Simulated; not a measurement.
Calculated with an electronic-structure code (gas phase, PBE0-D4/def2-TZVP geometries, no zero-point term in ΔE). CCSD(T)/CBS is the MP2 limit (def2-TZVPP, def2-QZVPP) plus CCSD(T) − MP2 in def2-TZVPP, frozen cores. This one scheme is used for every species. DFT in def2-TZVPP. Each species was taken in one conformer, which may not be the lowest.

Reaction (substitution at a C–N bond): `NC1[SiH2]S1` + H₂S → `SC1[SiH2]S1` + NH₃

```csv
level,ΔE (kcal/mol)
BHLYP-D4,-3.5
PBE-QIDH,-4.3
LC-ωPBE,-3.9
SCS-MP2/def2-QZVPP,-5.3
```

Task: What does CCSD(T)/CBS give? (Best estimate.)

Result: Computed: -4.8 kcal/mol. The listed levels differ from it by 1.3, 0.5, 0.9, -0.5 kcal/mol.

Task: What do rigid-rotor, harmonic-oscillator terms from PBE0-D4/def2-TZVP frequencies (298.15 K, 1 bar) make of the CCSD(T)/CBS value? (Best estimate.)

Result: the program gave: ΔZPE = +0.9 kcal/mol, ΔH = -3.7 kcal/mol, ΔS = -3 J/(mol·K), ΔG = -3.5 kcal/mol.

Largest T1 diagnostic among the species: 0.013.

From BLYP to BHLYP (50 % exact exchange), in def2-TZVPP and without D4, ΔE moves by −1.3 kcal/mol. At CCSD(T), def2-SVP lies +5.0 kcal/mol from the extrapolated value and def2-TZVPP +1.0 kcal/mol. The D4 term adds −0.9 kcal/mol with B3LYP and −0.5 kcal/mol with PBE0; it sums over pairs of atoms, weighted by their polarisabilities, and B3LYP, whose exchange is more repulsive, gets the larger term.

B3LYP here is the variant with VWN-RPA as its local correlation; programs differ in this.

CCSD(T)/CBS has its own doubt, a few kJ/mol and more with outer-core shells, so smaller differences from it don't rank the levels.

Wall-clock times of runs on species here (3 to 9 atoms): CCSD(T)/def2-SVP single point (4 runs), 0.15 to 3.8 s each; BHLYP-D4/def2-TZVPP single point (4 runs), 0.97 to 75 s each; PBE0-D4/def2-TZVP relaxation (4 runs), 0.6 to 49 s each; PBE0-D4/def2-TZVP vibrational analysis (4 runs), 2.9 s to 2.7 min each. They ran on 2 threads of various AMD EPYC, Arm Neoverse and Intel Xeon processors (where recorded). Some hosts were shared, so the times are rough. The program was a development build.
